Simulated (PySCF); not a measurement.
C₃H₈N, charge -1, singlet, geometry from GFN2-xTB (a state made from the parent by changing its charge) (in this run its highest filled SCF level lies above zero, so its values depend strongly on the basis, on diffuse functions most of all). Base run: PySCF with PBE0/def2-SV(P).

PySCF was given this input:
```python
from pyscf import gto, scf, dft

mol = gto.M(
    atom='''
C    -1.065142    0.874826    0.434757
C    -0.056314   -0.086347   -0.356376
C     1.367279    0.353451    0.033859
N    -0.192816   -1.436814   -0.148502
H    -0.878204    1.931796    0.219201
H    -0.959255    0.705549    1.506426
H    -2.091233    0.638633    0.150053
H    -0.200068    0.300944   -1.469768
H     1.523705    1.420902   -0.145040
H     1.533793    0.139231    1.088265
H     2.093211   -0.213615   -0.545657
H    -1.147175   -1.717321   -0.437409
''',
    basis='def2-sv(p)',
    charge=-1,
    spin=0,
    verbose=3,
)

mf = dft.RKS(mol)
mf.xc = 'pbe0'
mf.kernel()
```

Each row names what was changed in the base input (with any setting that the change needs).

| change | ΔE vs base (µEh) | grid points | electrons on the grid |
|---|---|---|---|
| base | 0.0 | 134720 | 34.00004 |
| grids.radi_method = mura_knowles | 0.1 | 129104 | 34.00004 |
| grids.level = 4 | 3.5 | 239368 | 34.00000 |
| grids.level = 2 | -1.1 | 87592 | 34.00004 |
| grids.atom_grid = (75, 302) | 0.0 | 174960 | 34.00004 |
| grids.prune = dft.gen_grid.sg1_prune | -32.2 | 59800 | 34.00028 |
| grids.prune = off | -0.1 | 211400 | 34.00004 |
| grids.level = 1 | -3.1 | 40440 | 34.00017 |
| grids.radi_method = delley | 0.0 | 146064 | 34.00004 |
| grids.atom_grid = (50, 194) | -22.0 | 79320 | 34.00019 |
| grids.atom_grid = (150, 974) | 3.6 | 976080 | 34.00000 |
